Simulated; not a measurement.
Program: an electronic-structure code.

The input (input.yaml):

```yaml
crystal:
  periodic: [false, false, false]
  atoms:
    - { symbol: C, position_ang: [-0.188052, -1.827816, 0.315641] }
    - { symbol: Si, position_ang: [1.160822, -0.654712, -0.289303] }
    - { symbol: C, position_ang: [0.543331, 1.112721, -0.216099] }
    - { symbol: B, position_ang: [-0.824295, 1.342986, -1.035437] }
    - { symbol: O, position_ang: [-1.88146, 1.420118, -0.142256] }
    - { symbol: Al, position_ang: [-0.691042, 1.506715, 1.1757] }
    - { symbol: H, position_ang: [-1.102021, -1.740718, -0.29603] }
    - { symbol: H, position_ang: [-0.469167, -1.623673, 1.363948] }
    - { symbol: H, position_ang: [0.14218, -2.878455, 0.267768] }
    - { symbol: H, position_ang: [1.554406, -1.054493, -1.63568] }
    - { symbol: H, position_ang: [2.326253, -0.825144, 0.572925] }
    - { symbol: H, position_ang: [1.379502, 1.796309, -0.445684] }
    - { symbol: H, position_ang: [-0.991455, 1.450376, -2.202005] }
    - { symbol: H, position_ang: [-0.971902, 1.946685, 2.595212] }
magnetization:
  spin_polarized: true
  initial_magnetization: 1
basis:
  gaussian: { orbitals: STO-3G }
hamiltonian:
  xc: pbe
  dispersion: d4
neb:
  order_check: false
  images: 5
  f_tol: 0.05
  max_iterations: 8
  initial_path: idpp
  final_atoms:
    - { symbol: C, position_ang: [0.22301983, -2.16882864, -0.66650398] }
    - { symbol: Si, position_ang: [0.74654962, -0.71182185, 0.4056555] }
    - { symbol: C, position_ang: [0.20705752, 0.94215808, -0.28940317] }
    - { symbol: B, position_ang: [-1.38735708, 1.16910188, -0.23737706] }
    - { symbol: O, position_ang: [-1.68907861, 2.04128343, 0.7969092] }
    - { symbol: Al, position_ang: [0.04944917, 2.38455967, 0.93935215] }
    - { symbol: H, position_ang: [0.65250575, -2.09433072, -1.67922849] }
    - { symbol: H, position_ang: [-0.87350345, -2.21072183, -0.77271636] }
    - { symbol: H, position_ang: [0.55705439, -3.12511167, -0.22977932] }
    - { symbol: H, position_ang: [2.19772306, -0.74815497, 0.56170877] }
    - { symbol: H, position_ang: [0.17939437, -0.88149952, 1.73940011] }
    - { symbol: H, position_ang: [0.69336408, 1.09189982, -1.26948875] }
    - { symbol: H, position_ang: [-2.2319722, 0.72097463, -0.93458837] }
    - { symbol: H, position_ang: [0.66289354, 3.56139069, 1.66475977] }
```

Command:

```bash
$ dft run input.yaml --threads 1 --pin off --max-ram 2048MiB --backend cpu --events-out ev --progress --plain --runs-dir out
```

Question: What does the program answer?

Answer: The program refused the input.

```
Error: a molecule whose nuclei and cores have a total charge of 60 cannot have a net charge of 0 together with 1 unpaired electrons
```

The PBE-D4/STO-3G path search behind this (14 atoms in its input) lasted 0.04 s of wall time on one thread of Arm Neoverse V1. The host was shared with other jobs. The program was a development build.
